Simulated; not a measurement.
Isolated molecules relaxed with PBE0-D4/def2-TZVP; ΔE leaves out vibrations. CCSD(T)/CBS adds triple-zeta CCSD(T) − MP2 to the extrapolated MP2 energy (def2 sets, frozen cores). Functionals use def2-TZVPP. B3LYP here is the variant with VWN-RPA as its local correlation; programs differ in this. One conformer a species, not always the lowest.

Consider the redistribution: `F[SiH](F)[SiH](Cl)Cl` + `C[SiH](F)CCl` → `F[SiH2][SiH](Cl)Cl` + `C[Si@H](F)[C@@H](F)Cl`.

```tsv
level	ΔE (eV)	difference from CCSD(T)/CBS
PBE-D4	2.30	-0.24
r2SCAN-D4	2.43	-0.11
PBE0-D4	2.40	-0.14
B3LYP-D4	2.42	-0.12
ωB97X-V	2.41	-0.13
PBE0	2.40	-0.14
B3LYP	2.42	-0.12
HF/def2-TZVPP	2.56	0.02
MP2/def2-TZVPP	2.61	0.07
SCS-MP2/def2-TZVPP	2.56	0.02
CCSD/def2-TZVPP	2.53	-0.01
MP2/def2-QZVPP	2.64	0.10
SCS-MP2/def2-QZVPP	2.59	0.05
HF/CBS(def2)	2.59	0.05
MP2/CBS(def2)	2.65	0.11
CCSD/CBS(def2)	2.57	0.03
CCSD(T)/CBS	2.54	0
```

Largest T1 diagnostic among the species: 0.011.

From PBE to PBE0 (25 % exact exchange), in def2-TZVPP and without D4, ΔE moves by +0.10 eV.

CCSD(T)/CBS has its own doubt, a few kJ/mol and more with outer-core shells, so smaller differences from it don't rank the levels.

Wall times of runs on species here (8 to 11 atoms): PBE-D4/def2-TZVPP single point (4 runs), 1.8 to 2.5 s each; CCSD(T)/def2-TZVPP single point (4 runs), 59 s to 3.3 min each. They ran on 4 threads of various Arm Neoverse and Intel Xeon processors. The hosts were shared, and the program was a development build.
